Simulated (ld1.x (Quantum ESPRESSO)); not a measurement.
Transferability test, TM potential for chromium

Cr, norm-conserving Troullier–Martins (Kleinman–Bylander form), made with ld1.x (Quantum ESPRESSO) 7.5 (PBE, fully relativistic). Core [Ne], reference 3s2 3p6 3d5 4s1 4p0. Waves: 3s (bound): rc 1.20 bohr; 3d (bound): rc 1.20 bohr; 3p (bound): rc 1.25 bohr. Local part: the p channel. Core correction: none.

Open shells are filled in proportion to 2j + 1 (rel_dist='average').

Occupied shells without a wave of their own: 4s. They enter only through the test configuration that unscreens the potential.

Energies are relative to the spin-unpolarised reference configuration 3s2 3p6 3d5 4s1 4p0; without spin polarisation the order of configurations can differ from experiment. The p channel is local and has no spin–orbit splitting in the pseudo-atom.

```csv
valence configuration,charge,ΔE all-electron (eV),error AE − PS (meV)
3s2 3p6 3d5 4s0 4p0,+1,6.901,-166
3s2 3p6 3d4 4s0 4p0,+2,22.953,-276
3s2 3p6 3d3 4s0 4p0,+3,53.702,-400
3s2 3p5 3d5 4s1 4p0,+1,51.519,+27
3s2 3p6 3d2 4s0 4p0,+4,102.061,-471
3s1 3p6 3d5 4s1 4p0,+1,80.248,+9.9
3s2 3p6 3d5.5 4s0.5 4p0,0,0.726,-55
```

Levels in the configuration 3s2 3p6 3d4 4s0 4p0:

```json
{"level": "3s j=1/2", "all-electron (eV)": "-95.131", "pseudo (eV)": "-95.276"}
{"level": "3p j=1/2", "all-electron (eV)": "-67.140", "pseudo (eV)": "-66.593"}
{"level": "3p j=3/2", "all-electron (eV)": "-66.108", "pseudo (eV)": "-66.593"}
{"level": "3d j=3/2", "all-electron (eV)": "-22.913", "pseudo (eV)": "-23.037"}
{"level": "3d j=5/2", "all-electron (eV)": "-22.818", "pseudo (eV)": "-22.943"}
```

The 4s level has no wave, so the channel is fitted at the deeper level alone: the likely source of the large errors.

A Bessel basis up to 400 Ry misses an occupied level by 3.09 Ry, so cutoffs and ghosts were not judged. The potential misses its own reference levels by up to 0.7 eV.

Cost: the calculation behind this took 1.8 s of wall time on one thread (processor not recorded).
